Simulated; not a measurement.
C₂H₆AlGaO (`C[C](=O)[AlH][GaH2]`). The species carries charge 0 and has multiplicity 1. The structure was optimised at the PBE0-D4/def2-TZVP level. It is one conformer, not always the lowest.

```xyz
11

C     0.206   -0.777   -1.814
C     0.071   -0.203   -0.450
O    -0.949    0.453   -0.181
Al    1.162   -0.154    1.313
Ga   -0.877    1.170    1.887
H     1.131   -0.404   -2.266
H    -0.650   -0.543   -2.451
H     0.334   -1.861   -1.731
H     2.581   -0.881    1.439
H    -0.885    2.736    1.713
H    -2.124    0.464    2.542
```

(1) What is the dipole moment at r2SCAN/def2-TZVPP? (An estimate is asked.)

(2) And with PBE, B3LYP, ωB97M-V? (An estimate is asked.)

(3) Give the Mulliken charges with r2SCAN, ωB97M-V, B3LYP in def2-TZVPP. (An estimate is asked.)

Answers

(1) Computed: 3.74 D, with components (2.13, -2.02, -2.32) D in this frame, pointing from negative to positive charge.

(2) The calculation gave: PBE 3.57 D, B3LYP 3.67 D, ωB97M-V 3.67 D.

(3) The program gave:
```csv
atom,r2SCAN,ωB97M-V,B3LYP
C1,-0.11,-0.24,-0.18
C2,0.09,0.05,0.08
O3,-0.28,-0.28,-0.27
Al4,0.32,0.27,0.27
Ga5,0.13,0.07,0.11
H6,0.06,0.11,0.09
H7,0.06,0.12,0.10
H8,0.06,0.11,0.09
H9,-0.14,-0.09,-0.12
H10,-0.10,-0.06,-0.09
H11,-0.10,-0.06,-0.09
```

B3LYP here is the variant with VWN-RPA as its local correlation; programs differ in this.

Wall-clock times of runs on this molecule (11 atoms): PBE0-D4/def2-TZVPP single point, 3.3 s; B97M-V/def2-TZVPP single point, 12 s; wB97M-V/def2-TZVPP single point, 13 s; PBE0-D4/def2-TZVP relaxation, 48 s; PBE0-D4/def2-TZVP vibrational analysis, 3.3 min. They ran on 4 threads of Arm Neoverse V2. The hosts were shared with other jobs. The program was a development build.
